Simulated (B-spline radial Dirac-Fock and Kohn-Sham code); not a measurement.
# Core and valence levels of Th⁸⁵⁺

System: thorium as Th⁸⁵⁺, configuration [He] 2s2 2p1; nuclear rms radius 5.7848 fm (A = 232).

Calculated with a radial B-spline solver, using Dirac-Fock (average of configuration) total-energy differences with a finite nucleus, the Breit interaction including its frequency dependence, and self-energy and vacuum-polarisation corrections. Correlation energy is missing from these numbers. Energies are counted from the vacuum level.

All terms are in eV, carry their sign (relaxation lowers the binding energy) and add up to the binding energy; ⟨r⟩ is the mean radius of the orbital in the initial state.

```tsv
subshell	−ε (Koopmans)	relaxation	Breit	QED	binding energy	⟨r⟩ (bohr)
K (1s)	121790.0	-10.45	-351.62	-239.96	121188.0	0.014
L1 (2s)	30346.1	-0.87	-41.30	-42.37	30261.5	0.057
L2,3 (2p)	27561.8	-0.86	-38.07	-5.83	27517.0	0.055
```

For the deepest level, K (1s), the Breit terms make up -0.290 % of the binding energy, QED -0.198 % and orbital relaxation -0.009 %.

Going to the tabulated ground configuration of the next ion removes an electron from L2,3 (2p), computed at 27517.0 eV. NIST lists 29970 ± 220 eV as the ionisation energy of this species (theoretical), +2453.00 eV from the computed value. Where a p, d or f shell is open in either ion the computed value averages over both j values and all terms, while the table refers to the lowest levels; that difference holds spin-orbit splitting (largest in heavy or highly charged ions), term energies where several electrons share open shells, and correlation, and it can reach 10 % or more.
